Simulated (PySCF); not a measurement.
**Identify the compound**

An unknown has the formula C$_{4}$H$_{10}$N$_{2}$OSi$_{3}$. Its calculated NMR data are:

$^{1}$H NMR (400 MHz, computed): δ 12.00 (d, 1H), 7.09 (d, 1H), 4.95 (s, 6H), 4.85 (m, 1H), 4.36 (m, 1H).

$^{13}$C{$^{1}$H} NMR (computed): δ 238.5 (CH), 167.0 (CH), 126.4 (C), 83.4 (CH).

PySCF 2.14 calculation with PBE0/pcSseg-1 with gauge-including orbitals and geometry from GFN2-xTB; a single conformation, relativity neglected, fast rotation and ring inversion assumed for equivalent nuclei, isolated molecule.

Chemical shifts δ = σref − σ; $^{1}$H (31.72 ppm), $^{13}$C (186.93 ppm) vs TMS, all at this level.

Q: What is the structure?

A: 
- Rings plus π bonds: 4 (no ring in the answer).
- 4 carbon signals for 4 carbons: no two carbons are equivalent.
- Carbon types of the structure: 1 × C, 3 × CH, leaving 7 H on heteroatoms.
- δC 238.5: carbonyl carbon.
- δC 167.0: alkene carbon bearing nitrogen; an sp2 carbon further deshielded by the attached heteroatom.
- δC 126.4: nitrile carbon; typical of a nitrile.
- δC 83.4: β carbon of an enol-ether or enamine type C=C; the O or N lone pair pushes π density onto this β carbon and shields it.
- δH 12.00: hydrogen on a carbonyl carbon.
- δH 7.09: hydrogen on an alkene carbon bearing nitrogen; olefinic region.
- δH 4.36: hydrogen on a β carbon of an enol-ether or enamine type C=C; lone-pair donation from O or N shields it, upfield of ordinary alkene protons.

Structure: `N(/C=C\[Si@H](C#N)C=O)([SiH3])[SiH3]`.

This is the structure that produced the data.

Shifts are as computed. Against solution values, carbons near 30 ppm lie about +3 ppm off and those near 130 ppm about +5 ppm. Of 1211 compounds with measured shifts, 218 miss one by over three times the rms of a fit or turn the order of signals round; such compounds aren't used in these exercises. No couplings were computed; multiplicities are counted from neighbouring protons, with m where these are inequivalent, close in shift, in a saturated or five-membered ring or joined by F or P, and br s for small geminal =CH2 splittings.

Time and hardware: the PBE0/pcSseg-1 NMR shielding run behind this (20 atoms in its input) took 3.5 min of wall time on one thread of Intel Xeon at 2.5 GHz, with a peak memory of 1.1 GiB. The host was shared, so the time is rough.
